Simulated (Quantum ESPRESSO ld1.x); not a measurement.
The numbers below are computed, except where a source is named.
The run below uses ld1.x (Quantum ESPRESSO 7.5).

```
 &input
    zed=87.0,
    iswitch=1,
    rel=0,
    dft='PBE',
    config='[Hg] 6p3',
    verbosity='high',
    prefix='ld1',
    max_out_wfc=37,
    file_charge='ld1.rho',
 /
```

Command: `OMP_NUM_THREADS=1 ld1.x < ld1.in > ld1.out`

Output (excerpt):

```
     Program LD1 v.7.5 starts

     --------------------------- All-electron run ----------------------------

     atomic number is 87.00
     dft =PBE   lsd =0 sic =0 latt =0  beta=0.20 tr2=1.0E-14
     Exchange-correlation= PBE
                           (   1   4   3   4   0   0   0)
     mesh =2009 r(mesh) =  99.29467 a.u. xmin = -7.00 dx = 0.00800
     1 Ry =  13.60569312 eV

     n l     nl                  e(Ry)          e(Ha)          e(eV)
     1 0     1S 1( 2.00)   -6573.628469691   -3286.814234845 -89438.7716632
     2 0     2S 1( 2.00)   -1126.930852742    -563.465426371 -15332.6753532
     2 1     2P 1( 6.00)   -1087.994232419    -543.997116209 -14802.9156459
     3 0     3S 1( 2.00)    -278.952720894    -139.476360447  -3795.3451163
     3 1     3P 1( 6.00)    -260.165254437    -130.082627219  -3539.7286131
     4 0     4S 1( 2.00)     -68.721311353     -34.360655676   -935.0010733
     4 1     4P 1( 6.00)     -60.255231938     -30.127615969   -819.8141948
     3 2     3D 1(10.00)    -225.084115247    -112.542057624  -3062.4253989
     5 0     5S 1( 2.00)     -15.902379801      -7.951189901   -216.3628995
     5 1     5P 1( 6.00)     -12.818733905      -6.409366953   -174.4077597
     4 2     4D 1(10.00)     -44.541679471     -22.270839736   -606.0204221
     6 0     6S 1( 2.00)      -4.267315879      -2.133657939    -58.0597903
     5 2     5D 1(10.00)      -7.568493275      -3.784246637   -102.9745969
     4 3     4F 1(14.00)     -22.981016184     -11.490508092   -312.6726539
     6 1     6P 1( 3.00)      -3.414438428      -1.707219214    -46.4558014

     final scf error:  2.4E-15 reached in  25 iterations

     Etot =  -44952.154691 Ry,  -22476.077345 Ha, -611605.221939 eV

     Ekin =   44942.640666 Ry,   22471.320333 Ha,  611475.777043 eV
     Encl = -106532.389536 Ry,  -53266.194768 Ha,-1449446.999690 eV
     Eh   =   17431.461745 Ry,    8715.730873 Ha,  237167.119194 eV
     Exc  =    -793.867566 Ry,    -396.933783 Ha,  -10801.118486 eV

     normalization and overlap integrals

     s(1S/1S) =  1.000000  <r> =   0.0174  <r2> =    0.0004  r(max) =   0.0116
     s(2S/2S) =  1.000000  <r> =   0.0729  <r2> =    0.0062  r(max) =   0.0627
     s(2P/2P) =  1.000000  <r> =   0.0616  <r2> =    0.0046  r(max) =   0.0485
     s(3S/3S) =  1.000000  <r> =   0.1825  <r2> =    0.0379  r(max) =   0.1703
     s(3P/3P) =  1.000000  <r> =   0.1733  <r2> =    0.0347  r(max) =   0.1598
     s(4S/4S) =  1.000000  <r> =   0.3940  <r2> =    0.1746  r(max) =   0.3731
     s(4P/4P) =  1.000000  <r> =   0.3948  <r2> =    0.1766  r(max) =   0.3701
     s(3D/3D) =  1.000000  <r> =   0.1506  <r2> =    0.0264  r(max) =   0.1247
     s(5S/5S) =  1.000000  <r> =   0.8389  <r2> =    0.7856  r(max) =   0.7851
     s(5P/5P) =  1.000000  <r> =   0.8837  <r2> =    0.8758  r(max) =   0.8172
     s(4D/4D) =  1.000000  <r> =   0.3944  <r2> =    0.1788  r(max) =   0.3585
     s(6S/6S) =  1.000000  <r> =   1.8649  <r2> =    3.8616  r(max) =   1.7334
     s(5D/5D) =  1.000000  <r> =   1.0151  <r2> =    1.1710  r(max) =   0.8995
     s(4F/4F) =  1.000000  <r> =   0.3896  <r2> =    0.1786  r(max) =   0.3104
     s(6P/6P) =  1.000000  <r> =   2.0682  <r2> =    4.7599  r(max) =   1.8929

     ------------------------ End of All-electron run ------------------------
```

Run on one thread of a shared host, so times are rough (Intel(R) Xeon(R) Processor @ 2.60GHz): 0.56 s of CPU time, 0.94 s wall, 25 iterations on 2009 mesh points.
